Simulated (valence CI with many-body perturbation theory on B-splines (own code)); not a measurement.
## Ra¹⁶⁺: E2, M1 decay

Calculated by valence CI with perturbative core correlation (CI+MBPT): four valence electrons over a frozen Dirac-Fock core [Xe] 4f14, a basis of 7 s, 7 p, 8 d, 6 f, 4 g, 1 h functions for each j, with the one-electron correlation potential Σ1 (screened to all orders), the two-electron term Σ2, the three-electron term Σ3, Breit, model QED; selected single and double excitations, second order for the rest, scaled by the run's own slope (own B-spline code, finite nucleus).

No measured spectrum was set against this ion. As an estimate, terms of the open shell hold to 2 to 4 % of their energy, and close levels can change places. Excitations out of the core, of the other parity, are not computed and may begin above about 65.9 eV (a cautious bound); beyond it only levels of the ground parity were kept, without lifetimes.

Lines 51 to 100 of 120 in falling wavelength, among levels below 531760 cm⁻¹, chosen from the decays that carry over 1 % of a level's rate. Wavelengths and rates use the calculated energies, so an error of 3000 cm⁻¹ moves a line at 168.4 nm by 5.1 % and its rate by three times that or more. Electric multipoles are in the length gauge, E1 and E2 with the static RPA response of the core. S is in atomic units (e²a₀⁴ for E2 and M2, e²a₀⁶ for E3), for M1 in squared Bohr magnetons. Weak lines are less certain than strong ones. Lines between different terms over intervals too small for the method are left out, as are lines whose strength nearly cancels.

Levels are named by their leading jj configuration (3d3/2^4 stands for four electrons in 3d with j = 3/2), which in mixed levels can hold well under half, so a name can repeat and another be missing. Letters in brackets count levels of one name in rising energy.

```
λ vac (nm)                      Upper                      Lower  Type   A (s⁻¹)  S (a.u.)
     168.5    (5d3/2 5d5/2^3) J=3 [c]  (5d3/2^2 5d5/2^2) J=4 [c]    M1  1.38e+03  1.72e+00
     168.4        (5d3/2 5d5/2^3) J=5      (5d3/2^2 5d5/2^2) J=5    M1  1.01e+03  1.97e+00
     167.0    (5d3/2 5d5/2^3) J=4 [a]  (5d3/2^2 5d5/2^2) J=3 [a]    M1  1.51e+03  2.35e+00
     166.6    (5d3/2 5d5/2^3) J=2 [a]  (5d3/2^2 5d5/2^2) J=3 [b]    M1  1.78e+03  1.53e+00
     165.3  (5d3/2^2 5d5/2^2) J=2 [b]        (5d3/2^3 5d5/2) J=3    M1  9.42e+00  7.89e-03
     164.5        (5d3/2^3 5d5/2) J=2              (5d3/2^4) J=0    E2  3.33e+00  1.79e-01
     163.7    (5d3/2 5d5/2^3) J=3 [a]  (5d3/2^2 5d5/2^2) J=2 [a]    M1  3.85e+03  4.39e+00
     162.8  (5d3/2^2 5d5/2^2) J=2 [d]  (5d3/2^2 5d5/2^2) J=3 [a]    M1  2.63e+01  2.10e-02
     162.6    (5d3/2 5d5/2^3) J=3 [b]  (5d3/2^2 5d5/2^2) J=2 [b]    M1  8.36e+02  9.32e-01
     161.8        (5d3/2 5d5/2^3) J=6      (5d3/2^2 5d5/2^2) J=5    M1  1.74e+03  3.55e+00
     161.7  (5d3/2^2 5d5/2^2) J=2 [a]        (5d3/2^3 5d5/2) J=1    M1  3.67e+03  2.88e+00
     160.5    (5d3/2 5d5/2^3) J=4 [a]  (5d3/2^2 5d5/2^2) J=4 [a]    M1  3.70e+03  5.11e+00
     159.6    (5d3/2 5d5/2^3) J=1 [b]  (5d3/2^2 5d5/2^2) J=2 [c]    M1  1.54e+03  6.97e-01
     159.3    (5d3/2 5d5/2^3) J=3 [c]  (5d3/2^2 5d5/2^2) J=2 [c]    M1  1.10e+03  1.15e+00
     159.2    (5d3/2 5d5/2^3) J=3 [b]  (5d3/2^2 5d5/2^2) J=4 [b]    M1  5.96e+02  6.25e-01
     159.2    (5d3/2 5d5/2^3) J=4 [b]  (5d3/2^2 5d5/2^2) J=4 [c]    M1  1.56e+03  2.10e+00
     158.9    (5d3/2 5d5/2^3) J=3 [b]  (5d3/2^2 5d5/2^2) J=3 [b]    M1  1.72e+03  1.79e+00
     158.2        (5d3/2 5d5/2^3) J=0      (5d3/2^2 5d5/2^2) J=1    M1  2.96e+03  4.34e-01
     156.7  (5d3/2^2 5d5/2^2) J=3 [b]        (5d3/2^3 5d5/2) J=4    M1  1.59e+03  1.58e+00
     156.3  (5d3/2^2 5d5/2^2) J=4 [b]        (5d3/2^3 5d5/2) J=4    M1  2.81e+01  3.59e-02
     156.1  (5d3/2^2 5d5/2^2) J=2 [d]  (5d3/2^2 5d5/2^2) J=2 [a]    M1  1.90e+01  1.34e-02
     152.6  (5d3/2^2 5d5/2^2) J=3 [b]        (5d3/2^3 5d5/2) J=2    M1  8.83e+01  8.14e-02
     149.3  (5d3/2^2 5d5/2^2) J=2 [b]        (5d3/2^3 5d5/2) J=2    M1  4.91e+02  3.03e-01
     147.0    (5d3/2 5d5/2^3) J=2 [a]      (5d3/2^2 5d5/2^2) J=1    M1  1.05e+03  6.17e-01
     145.9    (5d3/2 5d5/2^3) J=1 [a]  (5d3/2^2 5d5/2^2) J=2 [a]    M1  3.52e+03  1.21e+00
     143.7        (5d3/2 5d5/2^3) J=5  (5d3/2^2 5d5/2^2) J=4 [a]    M1  5.31e+02  6.43e-01
     142.3    (5d3/2 5d5/2^3) J=2 [b]  (5d3/2^2 5d5/2^2) J=2 [c]    M1  1.57e+03  8.39e-01
     137.4    (5d3/2 5d5/2^3) J=1 [a]  (5d3/2^2 5d5/2^2) J=0 [a]    M1  3.65e+03  1.05e+00
     126.0  (5d3/2^2 5d5/2^2) J=2 [c]        (5d3/2^3 5d5/2) J=3    M1  3.75e+03  1.39e+00
     125.5    (5d3/2 5d5/2^3) J=2 [a]  (5d3/2^2 5d5/2^2) J=3 [a]    M1  1.93e+03  7.05e-01
     122.6    (5d3/2 5d5/2^3) J=1 [b]  (5d3/2^2 5d5/2^2) J=2 [b]    M1  1.51e+02  3.10e-02
     121.0    (5d3/2 5d5/2^3) J=3 [b]  (5d3/2^2 5d5/2^2) J=3 [a]    M1  5.73e+02  2.63e-01
     120.7  (5d3/2^2 5d5/2^2) J=4 [c]        (5d3/2^3 5d5/2) J=3    M1  1.10e+03  6.45e-01
     120.5    (5d3/2 5d5/2^3) J=3 [c]  (5d3/2^2 5d5/2^2) J=4 [b]    M1  1.64e+02  7.45e-02
     117.6    (5d3/2 5d5/2^3) J=3 [b]  (5d3/2^2 5d5/2^2) J=4 [a]    M1  6.94e+02  2.93e-01
     117.3    (5d3/2 5d5/2^3) J=3 [b]  (5d3/2^2 5d5/2^2) J=2 [a]    M1  1.10e+02  4.62e-02
     116.9  (5d3/2^2 5d5/2^2) J=2 [b]        (5d3/2^3 5d5/2) J=1    M1  2.15e+02  6.35e-02
     116.4  (5d3/2^2 5d5/2^2) J=2 [c]        (5d3/2^3 5d5/2) J=2    M1  9.96e+02  2.91e-01
     115.5    (5d3/2 5d5/2^3) J=4 [b]  (5d3/2^2 5d5/2^2) J=3 [b]    M1  1.34e+03  6.90e-01
     112.4  (5d3/2^2 5d5/2^2) J=0 [b]      (5d3/2^2 5d5/2^2) J=1    M1  1.82e+03  9.62e-02
     112.1    (5d3/2 5d5/2^3) J=2 [b]  (5d3/2^2 5d5/2^2) J=2 [b]    M1  1.64e+02  4.28e-02
     110.3    (5d3/2 5d5/2^3) J=2 [b]  (5d3/2^2 5d5/2^2) J=3 [b]    M1  5.04e+02  1.25e-01
     109.9    (5d3/2 5d5/2^3) J=1 [b]      (5d3/2^2 5d5/2^2) J=1    M1  7.82e+02  1.15e-01
     102.2    (5d3/2 5d5/2^3) J=3 [a]        (5d3/2^3 5d5/2) J=3    M1  7.93e+01  2.20e-02
     101.5    (5d3/2 5d5/2^3) J=4 [b]      (5d3/2^2 5d5/2^2) J=5    M1  2.01e+03  7.01e-01
     101.4    (5d3/2 5d5/2^3) J=2 [b]      (5d3/2^2 5d5/2^2) J=1    M1  8.53e+02  1.65e-01
     100.8    (5d3/2 5d5/2^3) J=4 [a]        (5d3/2^3 5d5/2) J=3    M1  6.38e+01  2.18e-02
     99.20  (5d3/2^2 5d5/2^2) J=2 [d]        (5d3/2^3 5d5/2) J=3    E2  2.72e+01  1.17e-01
     99.20  (5d3/2^2 5d5/2^2) J=2 [d]        (5d3/2^3 5d5/2) J=3    M1  2.20e+01  3.98e-03
     97.30    (5d3/2 5d5/2^3) J=3 [c]  (5d3/2^2 5d5/2^2) J=3 [a]    M1  4.25e+02  1.02e-01
```

Time and hardware: the run behind this needed 6 min on one thread of Intel Xeon at 2.3 GHz. The host was shared, so the time is rough.
